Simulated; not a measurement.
The numbers below are computed, except where a source is named.
Species: the mendelevium ion Md4+. Configuration: [Rn] 5f11 (the NIST ground configuration).

Level of theory: scalar-relativistic Kohn-Sham, LDA (Slater exchange, Perdew-Wang correlation), spin-unpolarised, spherical densities, finite nucleus; Fermi nuclear charge, rms radius 5.89 fm (estimated from 0.836 A^(1/3) + 0.57 fm) (a radial shooting solver on a logarithmic mesh with Libxc functionals).

Energy parts (hartree):
total: -35588.0090
kinetic: 43709.6432
electron-nucleus: -91659.0452
Hartree: 12903.6716
exchange-correlation: -542.2786

Orbitals (lengths in bohr, moments of r in powers of bohr; <r^-3> diverges for s and p1/2):
| orbital | occ. | eigenvalue (hartree) | <r> | <r^-3> |
|---|---|---|---|---|
| 1s | 2 | -5371.078 | 0.01181 | - |
| 2s | 2 | -1043.697 | 0.04953 | - |
| 2p | 6 | -835.7745 | 0.04752 | 71400 |
| 3s | 2 | -272.4412 | 0.1282 | - |
| 3p | 6 | -215.9261 | 0.1346 | 17970 |
| 3d | 10 | -173.7177 | 0.1231 | 1816 |
| 4s | 2 | -74.27832 | 0.2750 | - |
| 4p | 6 | -55.88704 | 0.3005 | 4964 |
| 4d | 10 | -39.81536 | 0.3103 | 465.5 |
| 4f | 14 | -23.65548 | 0.2995 | 107.7 |
| 5s | 2 | -18.52850 | 0.5553 | - |
| 5p | 6 | -12.57904 | 0.6308 | 1306 |
| 5d | 10 | -7.02590 | 0.7259 | 103.5 |
| 5f | 11 | -1.94979 | 0.9978 | 13.65 |
| 6s | 2 | -3.97609 | 1.200 | - |
| 6p | 6 | -2.53391 | 1.483 | 218.1 |

The highest occupied level is 5f at -53.057 eV. The electron density at the nucleus is 1.489e+07 e/bohr^3 (large components only).

The run behind this took 0.13 s (wall time) on one thread (processor not recorded).
